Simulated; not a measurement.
Results of a calculation; reference values are marked as such.
F4+, configuration [He] 2s1.75 2p1.25 (fractional occupations, a model configuration).

Code: a radial shooting solver on a logarithmic mesh with Libxc functionals. Model: scalar-relativistic Kohn-Sham, BLYP, spin-unpolarised, spherical densities, finite nucleus; Fermi nuclear charge, rms radius 2.8976 fm.

Energy parts (hartree):
| part | energy |
|---|---|
| total | -92.16622 |
| kinetic | 92.20133 |
| electron-nucleus | -201.77747 |
| Hartree | 25.10315 |
| exchange-correlation | -7.69323 |

Orbitals (lengths in bohr, moments of r in powers of bohr; r(max) is where P^2 peaks; r(90%) holds 90 % of the orbital's charge):
| orbital | occ. | eigenvalue (hartree) | r(max) | <r> | <1/r> | r(90%) |
|---|---|---|---|---|---|---|
| 1s | 2 | -28.57182 | 0.1142 | 0.1758 | 8.648 | 0.314 |
| 2s | 1.75 | -4.27668 | 0.6976 | 0.8402 | 1.741 | 1.30 |
| 2p | 1.25 | -3.64218 | 0.5944 | 0.7736 | 1.661 | 1.27 |

The highest occupied level is 2p at -99.109 eV. Summed over all electrons, <r^2> = 2.458 bohr^2, which gives a Langevin (diamagnetic) susceptibility term of -1.95 x 10^-6 cm^3/mol. The density falls to 0.001 e/bohr^3 at r = 2.08 bohr.

Time and hardware: the calculation behind this took 0.05 s of wall time on one thread (processor not recorded).
